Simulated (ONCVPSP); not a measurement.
## PBEsol ONCV dataset for Ho, scalar-relativistic all-electron reference.

holmium, optimised norm-conserving Vanderbilt (ONCV), made with ONCVPSP 4.0.1 (PBEsol, scalar-relativistic). Core [Kr] 4d10 4f10, reference 5s2 5p6 5d1 6s2. Waves: 5s+6s: rc 1.90 bohr, ncon 5, nbas 8, qcut 8.3 1/bohr, 2 projectors; 5p: rc 2.40 bohr, ncon 4, nbas 8, qcut 6.7 1/bohr, 1 projector; 5d: rc 1.90 bohr, ncon 3, nbas 8, qcut 5.4 1/bohr, local. Local part: the d channel. Core correction: none.

**Question.** Does this generation succeed?

**Answer.** No. ONCVPSP 4.0.1 stopped with "ERROR pspot: first pseudo wave function has node, program will stop": the optimised pseudo-wave of the first projector has a node, so the radial equation cannot be inverted for a potential. It happened in the s channel.

Timing: the ONCVPSP run behind this lasted 0.23 s of wall time on one thread (processor not recorded).
